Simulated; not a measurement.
Isolated molecules relaxed with PBE0-D4/def2-TZVP; ΔE leaves out vibrations. CCSD(T)/CBS adds triple-zeta CCSD(T) − MP2 to the extrapolated MP2 energy (def2 sets, frozen cores). Functionals use def2-TZVPP. def2 core potentials past Kr. For Se, Sn outer-core shells are correlated without core-valence functions, which leaves a few kJ/mol of doubt a bond. Scalar relativity is left out up to krypton. One conformer a species, not always the lowest.

Reaction (redistribution): `[SiH3][SnH2][SiH3]` + `C=C(C)[SeH]` → `[CH3][SnH2][SiH3]` + `C=C([SiH3])[SeH]`

```json
{"level": "r2SCAN-D4", "ΔE (eV)": "0.22"}
{"level": "HF/CBS(def2)", "ΔE (eV)": "0.18"}
```

(1) What does CCSD(T)/CBS give? (An estimate is asked.)

Largest T1 diagnostic among the species: 0.013.

Answers

(1) The program gave: +0.15 eV. The listed levels differ from it by 0.07, 0.03 eV.

In def2-TZVPP, CCSD(T) changes the Hartree–Fock value by −0.04 eV (the triples alone add −0.01 eV) and MP2 changes it by −0.07 eV.

CCSD(T)/CBS has its own doubt, a few kJ/mol and more with outer-core shells, so smaller differences from it don't rank the levels.

Wall times of runs on species here (10 to 11 atoms): PBE0-D4/def2-TZVPP single point (4 runs), 2 to 6 s each; CCSD(T)/def2-TZVPP single point (4 runs), 67 s to 2.8 min each. They ran on 4 threads of Arm Neoverse V1 or Arm Neoverse V2 (where recorded). Some hosts were shared with other jobs. The program was a development build.
